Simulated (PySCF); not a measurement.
Here is a job for PySCF.
```python
from pyscf import gto, scf, dft
from pyscf.prop import polarizability

mol = gto.Mole()
mol.atom = '''
    Si    0.60222813   -0.17554100    0.06058487
    F     1.24204822   -0.01142700    1.52112397
    F     0.96156049   -1.70322032   -0.26230577
    F     1.68713652    0.58650342   -0.83912986
    B    -1.25408930    0.36369051   -0.13868610
    C    -2.40665425   -0.66553813    0.14944709
    C    -1.60704639    1.83104571   -0.57698230
    H    -2.24245110   -1.23985810    1.06043360
    H    -2.41549610   -1.40755335   -0.65193813
    H    -3.40290725   -0.23207562    0.19395815
    H    -2.63854799    1.97500565   -0.89010010
    H    -1.44292404    2.48932034    0.27949833
    H    -0.95292398    2.21453225   -1.35859318
'''
mol.basis = '6-31g'
mol.verbose = 4
mol.build()

mf = dft.RKS(mol)
mf.xc = 'camb3lyp'
mf.kernel()
alpha = mf.Polarizability().polarizability()[2, 2]
print('alpha_zz =', alpha)
```

What Mulliken (on the basis functions themselves) charges in atom order does PySCF with CAMB3LYP/6-31G, polarisability give?

Si1 1.28, F2 -0.44, F3 -0.43, F4 -0.44, B5 0.21, C6 -0.61, C7 -0.61, H8 0.17, H9 0.18, H10 0.16, H11 0.16, H12 0.18, H13 0.18

Estimate the number of basis functions that CAMB3LYP/6-31G, polarisability returns for this input.

79

Give the nuclear repulsion energy at the level CAMB3LYP/6-31G, polarisability.

385.9759 Eh

What HOMO-LUMO gap does CAMB3LYP/6-31G, polarisability give?

9.32 eV

Estimate the HOMO energy that CAMB3LYP/6-31G, polarisability returns for this input.

-10.76 eV
